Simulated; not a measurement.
Reactions of `[AlH2][SiH]([SiH3])Cl`.

Computed with an electronic-structure code on PBE0-D4/def2-TZVP structures; ΔE is electronic, products minus reactants. CCSD(T)/CBS is the MP2 limit (def2-TZVPP, def2-QZVPP) plus CCSD(T) − MP2 in def2-TZVPP, frozen cores. This one scheme is used for every species. Functionals use def2-TZVPP. B3LYP here is the variant with VWN-RPA as its local correlation; programs differ in this. Elements past krypton have def2 core potentials. For Sn outer-core shells are correlated without core-valence functions, which leaves a few kJ/mol of doubt a bond. Each species was taken in one conformer, which may not be the lowest.

| reaction | CCSD(T)/CBS(def2) (kJ/mol) |
| --- | --- |
| `[AlH2][SiH]([SiH3])Cl` + `[NH2][SnH3]` → `[SiH3][NH][SnH3]` + `[AlH2][SiH2]Cl` | ? |
| `[AlH2][SiH]([SiH3])Cl` + `NBF` → `FBN[SiH3]` + `[AlH2][SiH2]Cl` | -33 |
| `[AlH2][SiH]([SiH3])Cl` + `C=C[SiH2]S` → `C=C[SiH2][S][AlH2]` + `[SiH3][SiH2]Cl` | -121 |
| `[AlH2][SiH]([SiH3])Cl` + `CC1BC1` → `CC1([SiH3])BC1` + `[AlH2][SiH2]Cl` | -6 |
| `[AlH2][SiH]([SiH3])Cl` + `[SiH3]S[SiH2]S` → `[SiH3]S[SiH2]S[SiH3]` + `[AlH2][SiH2]Cl` | -62 |

Question: Fill in the missing values. (Estimate.)

Answer: Computed: `[AlH2][SiH]([SiH3])Cl` + `[NH2][SnH3]` → `[SiH3][NH][SnH3]` + `[AlH2][SiH2]Cl`: -50.2 kJ/mol.

Largest T1 diagnostic: 0.013, for `[NH2][SnH3]`.

Wall times of runs on species here (6 to 14 atoms): PBE0-D4/def2-TZVPP single point (13 runs), 0.45 to 6.5 s each on 2 to 4 threads, plus one NVIDIA H100 GPU for one of the runs; CCSD(T)/def2-QZVPP single point, 2.8 min on 2 threads. They ran on various AMD EPYC, Arm Neoverse and Intel Xeon processors (where recorded). Some hosts and some GPUs were shared, and the program was a development build.
